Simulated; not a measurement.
HBF, SMILES `[BH-]F` (charge -1, multiplicity 3).

Cartesian coordinates (Å):
```xyz
3

B     -0.0911     0.4215     0.0000
F      1.1824    -0.1607     0.0000
H     -1.0913    -0.2608     0.0000
```
Charge -1, spin multiplicity 3.

### Question
Give the CASSCF energy and the corrected energy for frozen-core SC-NEVPT2@CASSCF(2e,2o)/aug-cc-pVTZ // B3LYP-D3(BJ)/def2-TZVPD.

### Answer

- CASSCF energy: -124.6984 Ha (equal to the ROHF energy: a triplet in a (2e,2o) space is a single configuration, with both orbitals singly occupied)
- corrected energy: -125.0500 Ha
